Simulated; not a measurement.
The numbers below are computed, except where a source is named.
All-electron atom: V2+ in [Ar] 3d3. Level of theory: scalar-relativistic Kohn-Sham, PBEsol, spin-polarised, spherical densities, point nucleus; open shells are filled with parallel spins first (a radial shooting solver on a logarithmic mesh with Libxc functionals).

Local quantities along the radius. ELF = 1/(1 + alpha^2) is the electron localisation function; alpha = (tau - tau_W)/tau_unif compares the Pauli kinetic energy density with that of the uniform gas (summed over spins); s = |grad rho|/(2 (3 pi^2)^(1/3) rho^(4/3)) is the reduced gradient. tau is taken from the large components.

r (bohr)	ELF	alpha	s
0.002797	1.000	0.01493	0.4577
0.003154	1.000	0.01511	0.4512
0.003585	1.000	0.01538	0.4458
0.004042	1.000	0.01571	0.4419
0.004557	1.000	0.01612	0.4392
0.005179	1.000	0.01666	0.4375
0.005839	1.000	0.01728	0.4370
0.006584	1.000	0.01804	0.4376
0.007483	1.000	0.01902	0.4395
0.008437	1.000	0.02014	0.4424
0.009589	1.000	0.02161	0.4469
0.01081	0.999	0.02331	0.4524
0.01219	0.999	0.02540	0.4594
0.01385	0.999	0.02820	0.4685
0.01562	0.999	0.03152	0.4789
0.01761	0.999	0.03576	0.4913
0.02002	0.998	0.04166	0.5070
0.02257	0.998	0.04899	0.5243
0.02565	0.996	0.05958	0.5460
0.02892	0.995	0.07329	0.5697
0.03261	0.992	0.09245	0.5971
0.03706	0.985	0.1221	0.6304
0.04179	0.974	0.1631	0.6655
0.0475	0.950	0.2295	0.7060
0.05355	0.905	0.3248	0.7444
0.06038	0.820	0.4687	0.7781
0.06862	0.673	0.6969	0.7986
0.07737	0.506	0.9888	0.7888
0.08724	0.365	1.320	0.7358
0.09915	0.282	1.594	0.6269
0.1118	0.272	1.635	0.4969
0.1271	0.331	1.423	0.3747
0.1433	0.445	1.116	0.3088
0.1615	0.588	0.8376	0.2956
0.1836	0.717	0.6278	0.3263
0.207	0.794	0.5087	0.3834
0.2334	0.833	0.4481	0.4602
0.2652	0.838	0.4401	0.5616
0.2991	0.801	0.4991	0.6737
0.3399	0.676	0.6920	0.8021
0.3832	0.445	1.116	0.8940
0.4321	0.225	1.858	0.8724
0.4911	0.139	2.485	0.6418
0.5537	0.183	2.115	0.3608
0.6293	0.380	1.276	0.2224
0.7096	0.621	0.7806	0.2423
0.8	0.761	0.5605	0.3271
0.9093	0.813	0.4803	0.4431
1.025	0.812	0.4805	0.5656
1.156	0.778	0.5343	0.7049
1.314	0.699	0.6567	0.8811
1.481	0.577	0.8555	1.082
1.684	0.410	1.200	1.347
1.898	0.257	1.700	1.652
2.14	0.146	2.423	2.028
2.432	0.075	3.508	2.539
2.743	0.039	4.945	3.184
3.092	0.020	7.081	4.106
3.514	0.008	10.90	5.639
3.963	0.003	17.55	8.009
4.504	0.001	32.37	12.40
5.078	0.000	64.49	19.85

On this mesh the ELF has minima near r = 0.11, 0.49 bohr, which separate the shells, and maxima near 0.27 (0.84), 0.91 (0.81).

Timing: the run behind this needed 0.13 s on one thread of Arm Neoverse V2. The host was shared, so the time is rough.
